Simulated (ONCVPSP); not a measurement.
## Building the ONCV potential for carbon (PBE, scalar-relativistic).

ONCVPSP 4.0.1 input, shortened (lines: element, Z, core and valence counts, functional; n l f; lmax; l rc ep ncon nbas qcut; lloc lpopt rc5 dvloc0; l nproj debl; icmod fcfact rcfact), PBE, scalar-relativistic:

```
  C 6.00    1    2        4      upf
    1    0    2.00
    2    0    2.00
    2    1    1.50
    1
    0    0.40    0.00    5    8   21.00
    1    2.50    0.00    5   10    5.20
    4    5    0.30    6.00
    0    2    1.50
    1    1    2.90
    0    0.00    0.00
```

(1) Does the generator finish with these settings?

Results:

(1) No. ONCVPSP 4.0.1 stopped with "ERROR pspot: first pseudo wave function has node, program will stop": the optimised pseudo-wave of the first projector has a node, so the radial equation cannot be inverted for a potential. It happened in the s channel.

Run time: the ONCVPSP run behind this lasted 0.38 s of wall time on one thread (processor not recorded).
